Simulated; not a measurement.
Compare A (`N=C=C[SiH2][SiH3]`) with its isomer B (`[SiH3]/N=C1\C[SiH2]1`).

Isolated molecules relaxed with PBE0-D4/def2-TZVP; ΔE leaves out vibrations. CBS: MP2 limit from def2 TZ/QZ plus the TZ coupled-cluster correction, frozen cores. Functionals use def2-TZVPP. B3LYP here is the variant with VWN-RPA as its local correlation; programs differ in this. Each species was taken in one conformer, which may not be the lowest.

Problem. Which isomer does CCSD(T)/CBS put lower? Give the gap. (Estimate.)

Solution. Computed: A, by 13.8 kcal/mol.

Problem. Give E(B) − E(A) in kcal/mol with PBE0-D4, HF/def2-TZVPP, PBE-D4, ωB97M-V, CCSD(T)/def2-TZVPP, B3LYP-D4, MP2/def2-TZVPP. (An estimate is asked.)

Solution. The calculation gave: PBE0-D4 15.8, HF/def2-TZVPP 18.8, PBE-D4 16.5, ωB97M-V 13.5, CCSD(T)/def2-TZVPP 14.4, B3LYP-D4 16.7, MP2/def2-TZVPP 12.7. None reverses the order clearly.

Largest T1 diagnostic: 0.015.

In def2-TZVPP, CCSD(T) changes the Hartree–Fock value by −4.5 kcal/mol (the triples alone add −0.3 kcal/mol) and MP2 changes it by −6.1 kcal/mol. The D4 term adds −0.8 kcal/mol with B3LYP and −0.4 kcal/mol with PBE0; it sums over pairs of atoms, weighted by their polarisabilities, and B3LYP, whose exchange is more repulsive, gets the larger term.

Wall times of runs on species here (12 atoms): PBE-D4/def2-TZVPP single point (2 runs), 1.6 to 2.3 s each; B3LYP-D4/def2-TZVPP single point (2 runs), 2.9 to 4.2 s each; PBE0-D4/def2-TZVP relaxation (2 runs), 27 to 38 s each; PBE0-D4/def2-TZVP vibrational analysis, 99 s. They ran on 4 threads of Intel Xeon 6975P-C or Intel Xeon Platinum 8375C. The hosts were shared, and the program was a development build.
